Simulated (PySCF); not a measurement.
Write Cartesian coordinates for CoMe(CO)4 (`[CH3][Co](<-[C-]#[O+])(<-[C-]#[O+])(<-[C-]#[O+])<-[C-]#[O+]`) as optimised with PBE0-D3(BJ)/def2-SVP. (Singlet state.)

```xyz
13
C5H3CoO4 angstrom
Co     0.0122   -0.0014   -0.4884
C     -0.0008   -0.0157    1.5603
H     -1.0336   -0.0026    1.9340
H      0.5262    0.8664    1.9478
H      0.4987   -0.9193    1.9349
C      0.0220    0.0115   -2.2700
O      0.0258    0.0197   -3.4083
C      1.7860    0.0008   -0.2844
O      2.9095    0.0035   -0.0887
C     -0.8890    1.5246   -0.2878
O     -1.4706    2.4863   -0.0952
C     -0.8879   -1.5306   -0.3074
O     -1.4678   -2.4952   -0.1246
```

Any rigid rotation of these coordinates is as good. Atoms count from 1 in this order. The C–Co distances run from 1.782 Å (Co1–C6) to 2.049 Å (Co1–C2), a spread of 0.267 Å. All 4 C–O bonds measure 1.138 to 1.140 Å. Co1 (cobalt bonded to 5 C) is trigonal bipyramidal (τ5 = (β − α)/60° = 1.01 from the two widest angles, 179.9° and 119.4° (0 for a square pyramid, 1 for a trigonal bipyramid)).

Bonds between heavy atoms (Å): Co1–C2 2.049, Co1–C6 1.782, Co1–C8 1.786, Co1–C10 1.784, Co1–C12 1.784, C6–O7 1.138, C8–O9 1.140, C10–O11 1.140, C12–O13 1.140.

Computed, not measured: PBE0-D3(BJ)/def2-SVP geometry optimisation, gas phase (PySCF 2.14.0).

Whether it is a minimum is left open (no frequencies).

Cost: the PBE0-D3(BJ)/def2-SVP geometry optimisation behind this (13 atoms in its input) took 7.6 min (wall time) on one thread of Intel Xeon at 2.5 GHz, with a peak memory of 0.72 GiB. The host was shared, so the time is rough.
